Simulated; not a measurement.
`C[Se]BCl` + `C[O][In]([CH3])[Cl]` → `ClB[SeH]` + `CC[O][In]([CH3])[Cl]`  (redistribution)

Gas-phase electronic energies from the program, PBE0-D4/def2-TZVP geometries. CCSD(T)/CBS adds triple-zeta CCSD(T) − MP2 to the extrapolated MP2 energy (def2 sets, frozen cores). Functionals use def2-TZVPP. B3LYP here is the variant with VWN-RPA as its local correlation; programs differ in this. Elements past krypton have def2 core potentials. For In, Se outer-core shells are correlated without core-valence functions, which leaves a few kJ/mol of doubt a bond. Scalar relativity is left out up to krypton. Each species was taken in one conformer, which may not be the lowest.

Is it downhill or uphill in electronic energy at CCSD(T)/CBS, and by how much? (Best estimate.)

Computed: Downhill: ΔE = -16.7 kJ/mol.

What do these levels give: PBE-D4, r2SCAN-D4, PBE0-D4, B3LYP-D4, ωB97M-V, HF/def2-TZVPP, MP2/def2-TZVPP, SCS-MP2/def2-TZVPP, CCSD/def2-TZVPP, SCS-MP2/def2-QZVPP, HF/CBS(def2), CCSD/CBS(def2)? (Best estimate.)

The program gave: PBE-D4 -13.5, r2SCAN-D4 -16.5, PBE0-D4 -15.8, B3LYP-D4 -14.8, ωB97M-V -17.7, HF/def2-TZVPP -18.2, MP2/def2-TZVPP -14.1, SCS-MP2/def2-TZVPP -13.9, CCSD/def2-TZVPP -17.6, SCS-MP2/def2-QZVPP -13.8, HF/CBS(def2) -17.9, CCSD/CBS(def2) -17.7 kJ/mol.

Largest T1 diagnostic among the species: 0.014.

Wall times of runs on species here (5 to 14 atoms): PBE-D4/def2-TZVPP single point (4 runs), 1.9 to 3.1 s each on 2 to 4 threads, plus one NVIDIA H100 GPU for one of the runs; PBE0-D4/def2-TZVP vibrational analysis (2 runs), 90 to 91 s each on 2 to 4 threads. They ran on various AMD EPYC and Arm Neoverse processors (where recorded). Some hosts and some GPUs were shared, so the times are rough. The program was a development build.
